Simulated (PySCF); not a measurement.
Isomers of C4H8N2Si2. Level of theory: PySCF 2.14.0, density-fitted response routines, TDDFT CAM-B3LYP/def2-SVPD, vertical, gas phase, core orbitals frozen in the response. Geometries: GFN2-xTB; one conformer of each isolated species. Triplets are in the Tamm–Dancoff approximation. 'Strongest' means the level of largest summed f among the lowest 8 singlets; it needn't be the same kind of state in each.

Question: Rank by computed lowest singlet excitation energy, highest first.
A. `CC1=C[SiH2]N[Si@H]1C#N`
B. `N#C[C@@H]1C=C1N([SiH3])[SiH3]`
C. `C[SiH2]C([SiH3])(C#N)C#N`
D. `C=N[SiH2][SiH2]/C=C\C#N`
E. `C(#N)[Si@@H]1N[SiH2][C@H]1C=C`

Answer: C (6.87 eV), A (6.13 eV), B (5.75 eV), E (5.39 eV), D (4.01 eV).

| SMILES | S1 (eV) | f (S1) | first f ≥ 0.01 (nm) | α (au) | T1 (eV) | f (strongest) | S1 mainly |
| --- | --- | --- | --- | --- | --- | --- | --- |
| C[SiH2]C([SiH3])(C#N)C#N | 6.87 | 0.017 | 180 | 103.3 | 6.20 | 0.07 | H→L (38%) |
| CC1=C[SiH2]N[Si@H]1C#N | 6.13 | 0.012 | 202 | 102.9 | 4.12 | 0.28 | H→L+1 (42%) |
| N#C[C@@H]1C=C1N([SiH3])[SiH3] | 5.75 | 0.004 | 206 | 105.2 | 4.28 | 0.20 | H→L (95%) |
| C=C[C@@H]1[SiH2]N[Si@H]1C#N | 5.39 | 0.037 | 230 | 106.7 | 4.22 | 0.46 | H→L (94%) |
| C=N[SiH2][SiH2]/C=C\C#N | 4.01 | 0.001 | 224 | 110.4 | 3.44 | 0.14 | H→L+1 (87%) |

H and L stand for HOMO and LUMO.

Time and hardware: 5 timed runs behind this (TDDFT CAM-B3LYP/def2-SVPD; inputs of 16 atoms) needed 76 s to 1.9 min of wall time each (median 99 s), on one thread of Arm Neoverse N1 or Arm Neoverse V1. The hosts were shared, so the times are rough.
